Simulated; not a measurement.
CH6NOSc (`[CH3][Sc]([NH2])[OH]`). Total charge 0; spin multiplicity 1.

```xyz
10

C     1.084   -0.676    1.244
Sc   -0.119    0.409   -0.255
N    -1.558   -0.589   -1.184
O     0.208    2.204   -0.650
H     1.287   -0.086    2.146
H     2.065   -0.967    0.844
H     0.595   -1.603    1.571
H    -2.192   -0.249   -1.896
H    -1.790   -1.562   -1.016
H     0.420    3.119   -0.805
```

Q: List the harmonic frequencies (cm⁻¹, unscaled) at PBE0-D4/def2-TZVP. (An estimate is asked.)

A: The calculation gave: 13, 73, 122, 126, 191, 324, 363, 391, 406, 468, 498, 526, 649, 738, 1153, 1423, 1426, 1543, 2995, 3068, 3080, 3538, 3629, 4009.

Wall-clock time of a run on this molecule: PBE0-D4/def2-TZVP vibrational analysis, 2 min. It ran on 4 threads of Arm Neoverse V1. Shared host; development build.
